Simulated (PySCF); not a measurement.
# Radial density of Rn⁷²⁺ (radon, charge +72)

r2SCANh, [Ne] 3s2 3p2, high-spin 3P determinant. Computed with PySCF 2.14 in an even-tempered Gaussian basis (17 s from 23 bohr⁻², ratio 2.5; 12 p from 30 bohr⁻², ratio 2.5; 4 d from 110 bohr⁻², ratio 2.7; 4 f from 170 bohr⁻², ratio 2.7), with the spin-free X2C one-electron Hamiltonian (Gaussian nucleus).

| r (bohr) | 4πr²ρ (e/bohr) | 4πr²(ρα − ρβ) |
| --- | --- | --- |
| 0.0189 | 98.92 | 3.9184 |
| 0.0317 | 123.6 | 6.6232 |
| 0.0534 | 133.8 | 2.1627 |
| 0.0898 | 51.72 | 4.1087 |
| 0.151 | 35.34 | 16.1566 |
| 0.254 | 4.782 | 2.5012 |
| 0.427 | 0.02309 | 0.0104 |

Densities and radii are taken from the X2C orbitals without a picture-change correction, which distorts them close to the nucleus.

Spin-orbit coupling is strong in this species (close to jj coupling), so the high-spin LS determinant is a model state, not a physical level.
